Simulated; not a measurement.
Input (PBE0/def2-TZVPD):

Input:
```yaml
crystal:
  periodic: [false, false, false]
  atoms:
    - {symbol: C, position_ang: [2.37448486, -0.15503222, 0.29547570]}
    - {symbol: C, position_ang: [1.01288533, -0.26398422, 0.20053783]}
    - {symbol: C, position_ang: [0.06029789, 0.67171240, -0.24689672]}
    - {symbol: C, position_ang: [-1.33713357, 0.45997030, -0.30670933]}
    - {symbol: C, position_ang: [-2.12531577, -0.61491495, 0.01931057]}
    - {symbol: H, position_ang: [2.98093580, -0.97328610, 0.66412678]}
    - {symbol: H, position_ang: [2.89600473, 0.75290023, 0.00569068]}
    - {symbol: H, position_ang: [0.59759750, -1.22179676, 0.51971173]}
    - {symbol: H, position_ang: [0.42439930, 1.64258659, -0.57609986]}
    - {symbol: H, position_ang: [-1.88989010, 1.32306638, -0.68688310]}
    - {symbol: H, position_ang: [-3.20024188, -0.56775277, -0.10578297]}
    - {symbol: H, position_ang: [-1.72011772, -1.54222548, 0.40892849]}
basis:
  gaussian:
    orbitals: def2-TZVPD
hamiltonian:
  xc: {name: PBE0}
total_charge: -1
output: {forces: true}
```

Output:

```
Functional definition: PBE0
integrals: 0.14 GiB planned
1227 factors; their error is unknown
mean field: 1.55 GiB planned
mean field evaluation 1: about -5286.7857 eV, gradient 5.1e1 eV
mean field evaluation 2: about -5283.7283 eV, gradient 5.9e1 eV
mean field evaluation 4: about -5293.2244 eV, gradient 2.7e0 eV
mean field evaluation 8: about -5293.2435 eV, gradient 7.2e-2 eV
mean field evaluation 16: about -5293.2289 eV, gradient 3.8e-4 eV
mean field -5293.22885680 eV, -194.5225726080 hartree, gradient 2.5e-5 eV, S^2 0.000000; 0 other end points of the search recorded, 0 dependent functions left out
the calculation of the forces begins
reference -5293.22889364 eV, -194.5225739620 hartree; 19, 19 occupied and 229, 229 virtual orbitals, 1227 factors
Total energy: -5293.22889364 eV, -194.5225739620 hartree
Atom 0 at     2.374485    -0.155032     0.295476 Å, force    -0.158733     0.003038    -0.016994 eV/Å
Atom 1 at     1.012885    -0.263984     0.200538 Å, force     0.056717     0.082489    -0.025396 eV/Å
Atom 2 at     0.060298     0.671712    -0.246897 Å, force    -0.036729    -0.075224     0.024656 eV/Å
Atom 3 at    -1.337134     0.459970    -0.306709 Å, force     0.057641    -0.096109     0.041943 eV/Å
Atom 4 at    -2.125316    -0.614915     0.019311 Å, force     0.097662     0.107154    -0.030594 eV/Å
Atom 5 at     2.980936    -0.973286     0.664127 Å, force     0.016599    -0.049115     0.020151 eV/Å
Atom 6 at     2.896005     0.752900     0.005691 Å, force     0.020147     0.044974    -0.014922 eV/Å
Atom 7 at     0.597598    -1.221797     0.519712 Å, force    -0.014828    -0.048265     0.016693 eV/Å
Atom 8 at     0.424399     1.642587    -0.576100 Å, force     0.005866     0.041211    -0.014931 eV/Å
Atom 9 at    -1.889890     1.323066    -0.686883 Å, force    -0.017416     0.025486    -0.011335 eV/Å
Atom 10 at    -3.200242    -0.567753    -0.105783 Å, force    -0.051619     0.017735    -0.011832 eV/Å
Atom 11 at    -1.720118    -1.542225     0.408928 Å, force     0.024692    -0.053373     0.022562 eV/Å
Dipole moment:    -0.009473     0.069267    -0.027027 e Å
```

It need not be the lowest isomer of its formula. Whether it binds its extra electron was not tested at this geometry.
